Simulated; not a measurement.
Born–Oppenheimer molecular dynamics of ClGeH5O (8 atoms, charge 0, multiplicity 1). It starts at the highest image of a converged band. Of that band: Neighbouring images differ by up to 1.5 eV, so the band resolves the path poorly. A vibrational analysis at the climbing image gives one clearly imaginary mode, 827i cm⁻¹: a first-order saddle point.

Theory: RKS BHLYP-D4/def2-SVP.

- ensemble: NVE (velocity Verlet)
- time step: 0.5 fs
- steps asked: 200
- starting velocities drawn for: 100 K
- seed: 6589

First frame:

```xyz
8
Properties=species:S:1:pos:R:3
Ge 0.072 -0.241 -0.134
Cl -0.751 -0.921 2.338
H 1.115 -0.257 -1.254
H -0.371 1.150 0.266
O -1.006 -1.521 -0.589
H -1.554 -1.771 0.161
H 1.498 -0.692 0.945
H 0.882 -0.829 1.534
```

Question: What does the run give?

Answer: The run went to its last step.

```yaml
steps_done: 200
time_covered: 100 fs
mean_temperature_over_the_second_half: 2146 K
spread_of_the_potential_energy_over_the_second_half: 28.0 meV per atom
mean_potential_energy_of_the_second_half_above_the_start: -198.4 meV per atom
```

The conserved energy stayed within 0.075 meV per atom of its start (net change -0.01 meV per atom), so the integration is sound. The system heated up, since it started high on the potential surface and ran downhill. A run of 0.1 ps of so small a system gives no equilibrium averages. The orbitals stay closed-shell, which can raise the energy where a bond breaks towards radicals; this wasn't checked here.

Question: What happens to the structure?

Answer: The step under study would form Ge1–H7, Cl2–H8 and break Ge1–Cl2, H7–H8. These pairs go: Ge1–H7 1.84 → 8.10 Å, Cl2–H8 1.82 → 7.10 Å, Ge1–Cl2 2.69 → 2.45 Å, H7–H8 0.86 → 0.75 Å. In the last frame they stand as before the step (other bonds may differ from the relaxed reactants and products). It ends as ClGeH3O + H2. Pairs count as bonded within 1.25 times the sum of covalent radii (0.12 Å more for H–H). Another seed would give other details.

Question: How do temperature and energy run in time?

Answer: 
```csv
time (fs),T (K),potential energy less start (eV),conserved less start (meV/atom)
0.0,100,0.000,0.00
3.0,71,0.023,0.03
6.0,38,0.049,0.05
9.0,28,0.056,0.02
12.0,34,0.051,0.02
15.0,67,0.026,0.05
18.0,115,-0.011,0.04
21.0,179,-0.061,0.01
24.0,231,-0.101,0.05
27.0,330,-0.178,0.06
30.0,509,-0.317,0.02
33.0,728,-0.487,0.04
36.0,1006,-0.702,0.05
39.0,1312,-0.940,0.02
42.0,1610,-1.171,0.01
45.0,1876,-1.377,0.03
48.0,2119,-1.566,0.03
51.0,2357,-1.751,-0.02
54.0,2500,-1.862,-0.01
57.0,2529,-1.884,0.01
60.0,2425,-1.803,-0.02
63.0,2156,-1.595,-0.02
66.0,1822,-1.336,0.03
69.0,1575,-1.143,0.07
72.0,1563,-1.135,0.04
75.0,1795,-1.315,0.01
78.0,2107,-1.556,0.01
81.0,2320,-1.722,-0.02
84.0,2348,-1.744,-0.03
87.0,2260,-1.675,0.02
90.0,2222,-1.645,0.05
93.0,2245,-1.664,0.00
96.0,2220,-1.644,-0.03
99.0,2057,-1.517,0.01
```

Time of the run: 7 min on 2 threads of Arm Neoverse V1, with other jobs on the host, peak memory 0.18 GiB.
